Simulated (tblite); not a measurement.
C4H6F3O2P.
SMILES with atom numbers: `[CH2:1]=[CH:2][CH2:3][P@@:4](=[O:5])([OH:6])[C:7]([F:8])([F:9])[F:10]` (hydrogens: H11, H12 on C1; H13 on C2; H14, H15 on C3; H16 on O6)

Computed with GFN2-xTB (tblite), gas phase: L-BFGS steps from a force-field or distance-geometry start until the largest atomic force falls under 0.01 eV/Å.

Step 0: E = -993.3109 eV
```
atom  x, y, z in Å  |  force x, y, z in eV/Å
C1      2.5398   -0.0057   -0.6755   -1.125  -0.644   0.139
C2      1.4513   -0.7800   -0.5248    1.186   0.809  -0.046
C3      0.4746   -0.6417    0.6039    0.629   0.614   0.125
P4     -1.1858   -0.3473   -0.0519   -1.389  -6.792   1.147
O5     -1.6828   -1.4629   -0.9310    0.650   2.270   0.608
O6     -2.0918   -0.3532    1.3141    0.086   0.840  -0.660
C7     -1.2143    1.2857   -0.6767   -0.062   1.037  -0.293
F8     -2.4999    1.6064   -0.8534    0.142   0.801  -0.296
F9     -0.6519    2.0815    0.2467   -0.199   0.639  -0.680
F10    -0.5407    1.3133   -1.8212   -0.135   0.858  -0.028
H11     3.2114   -0.1661   -1.5060   -0.054   0.094   0.190
H12     2.7606    0.8044    0.0114   -0.014  -0.199  -0.201
H13     1.2688   -1.5879   -1.2176   -0.139   0.016   0.009
H14     0.7466    0.1751    1.2762    0.120   0.033  -0.019
H15     0.4582   -1.5539    1.1901   -0.279  -0.259   0.008
H16    -3.0516   -0.3587    1.1443    0.584  -0.116  -0.002
```

Step 1: E = -993.6636 eV
```
atom  x, y, z in Å  |  force x, y, z in eV/Å
C1      2.5238   -0.0149   -0.6737    0.935   0.737  -0.205
C2      1.4682   -0.7684   -0.5254   -0.897  -0.742   0.176
C3      0.4836   -0.6328    0.6058    0.361  -0.224   0.023
P4     -1.2057   -0.4443   -0.0354    1.328   1.431   3.101
O5     -1.6735   -1.4307   -0.9220   -1.443  -2.580  -2.897
O6     -2.0906   -0.3411    1.3048   -0.050   0.370  -0.017
C7     -1.2153    1.3005   -0.6810   -0.004  -1.237   0.529
F8     -2.4980    1.6176   -0.8578   -0.020   0.743  -0.291
F9     -0.6547    2.0906    0.2367   -0.113   0.626  -0.489
F10    -0.5427    1.3253   -1.8218   -0.047   0.781  -0.192
H11     3.2106   -0.1649   -1.5034   -0.192   0.092   0.301
H12     2.7604    0.8017    0.0083   -0.080  -0.278  -0.239
H13     1.2669   -1.5877   -1.2173   -0.051   0.246   0.175
H14     0.7483    0.1758    1.2759    0.045   0.209   0.077
H15     0.4543   -1.5574    1.1904   -0.001  -0.069  -0.037
H16    -3.0432   -0.3603    1.1444    0.228  -0.105  -0.014
```

Step 2: E = -993.8381 eV
```
atom  x, y, z in Å  |  force x, y, z in eV/Å
C1      2.5293   -0.0095   -0.6753   -0.014   0.032  -0.059
C2      1.4634   -0.7731   -0.5236   -0.024  -0.078   0.030
C3      0.4903   -0.6326    0.6066    0.374  -0.359   0.333
P4     -1.1969   -0.4581    0.0042   -0.168  -0.719  -0.758
O5     -1.6867   -1.4495   -0.9517   -0.042   0.151  -0.054
O6     -2.0908   -0.3333    1.3017   -0.063   0.284   0.592
C7     -1.2156    1.2912   -0.6764   -0.014  -1.028   0.294
F8     -2.4976    1.6294   -0.8624    0.192   0.493  -0.170
F9     -0.6569    2.1004    0.2283   -0.103   0.523  -0.409
F10    -0.5439    1.3378   -1.8240   -0.163   0.575   0.081
H11     3.2083   -0.1635   -1.4992   -0.032   0.059   0.099
H12     2.7595    0.7977    0.0048   -0.013  -0.060  -0.070
H13     1.2657   -1.5849   -1.2153   -0.092   0.114   0.076
H14     0.7494    0.1783    1.2767    0.083   0.199   0.089
H15     0.4531   -1.5593    1.1900    0.095  -0.068   0.017
H16    -3.0382   -0.3620    1.1442   -0.016  -0.119  -0.091
```

**Question.** Estimate the geometry and energy of step 3. (The exact step hangs on the optimiser's Hessian estimate; all steps are aligned on step 2, rigid shifts and turns removed.)

**Answer.** E = -993.8907 eV, largest force 0.644 eV/Å
```
atom  x, y, z in Å  |  force x, y, z in eV/Å
C1      2.5304   -0.0076   -0.6767   -0.336  -0.200   0.014
C2      1.4619   -0.7755   -0.5227    0.289   0.167   0.051
C3      0.4980   -0.6379    0.6118    0.123  -0.176   0.217
P4     -1.1972   -0.4741    0.0043   -0.102  -0.421  -0.477
O5     -1.6910   -1.4522   -0.9608   -0.063   0.079   0.005
O6     -2.0918   -0.3266    1.3096    0.059   0.164   0.315
C7     -1.2159    1.2733   -0.6707   -0.017  -0.268   0.063
F8     -2.4946    1.6404   -0.8663    0.327   0.237  -0.075
F9     -0.6591    2.1112    0.2196   -0.169   0.181  -0.428
F10    -0.5467    1.3501   -1.8235   -0.211   0.354   0.227
H11     3.2071   -0.1621   -1.4965    0.045   0.044  -0.023
H12     2.7590    0.7956    0.0027    0.011   0.027   0.008
H13     1.2640   -1.5824   -1.2136   -0.109   0.014  -0.003
H14     0.7509    0.1820    1.2783    0.051   0.099   0.037
H15     0.4541   -1.5609    1.1902    0.147  -0.188   0.132
H16    -3.0368   -0.3643    1.1428   -0.045  -0.113  -0.064
```

The energy changes by -0.0526 eV. The first-order estimate −F·Δx gives -0.0719 eV and the mean of the old and new forces, exact on a quadratic surface, -0.0525 eV. The step makes an angle of 28° with the force vector and moves no atom by more than 0.019 Å.

The cost below is that of the whole relaxation. Hardware: an Arm Neoverse V1 with one thread (shared host). Cost: 0.76 s of wall time.
